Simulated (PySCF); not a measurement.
A species of formula C3H10BN has this rotational fingerprint, computed with PBE0-D3(BJ)/def2-SVP geometry optimisation, gas phase (PySCF 2.14.0):

| Property | Result |
| --- | --- |
| Rotational constants | A = 7122, B = 3463, C = 2436 MHz |
| Dipole components | \|μa\| = 1.29 D, \|μb\| = 0.64 D, \|μc\| = 0.00 D |
| Inertial defect | -9.45 u·Å² |
| κ | -0.56 |

Problem. Which structure is it? (One computed conformer of each.)
A. `[BH3-:1][NH2+:2][CH:3]1[CH2:4][CH2:5]1` with B1–N2–C3–C4 -86°
B. `CNB(C)C`
C. `[BH2:1][NH:2][CH:3]([CH3:4])[CH3:5]` with B1–N2–C3–C4 117°
D. `[CH3:1][CH2:2][CH2:3][BH:4][NH2:5]` with C1–C2–C3–B4 180°, C2–C3–B4–N5 0°

Solution. B. It is CNB(C)C, an asymmetric top. The candidates at the same level (rigid rotor, commonest isotopes):

| SMILES | A (MHz) | B (MHz) | C (MHz) | μa (D) | μb (D) | μc (D) | Δ (u·Å²) | point group | rotor |
| --- | --- | --- | --- | --- | --- | --- | --- | --- | --- |
| BNC(C)C | 7519 | 3611 | 2782 | 2.10 | 0.00 | 0.79 | -25.54 | Cs | asymmetric top |
| CCCBN | 13057 | 2357 | 2073 | 0.54 | 1.63 | 0.00 | -9.35 | Cs | near-prolate asymmetric top |
| CNB(C)C | 7122 | 3463 | 2436 | 1.29 | 0.64 | 0.00 | -9.45 | – | asymmetric top |
| [BH3-][NH2+]C1CC1 | 11783 | 3116 | 2813 | 4.86 | 2.77 | 0.85 | -25.42 | C1 | near-prolate asymmetric top |

`BNC(C)C` has C 14 % too high; `[BH3-][NH2+]C1CC1` has A 65 % too high; `CCCBN` has A 83 % too high. No structure here is proved a minimum.

Time and hardware: 4 timed runs behind this (PBE0-D3(BJ)/def2-SVP geometry optimisation; inputs of 15 atoms) needed 39 to 87 s of wall time each, on one thread of various Arm Neoverse and Intel Xeon processors. The hosts were shared, so the times are rough.
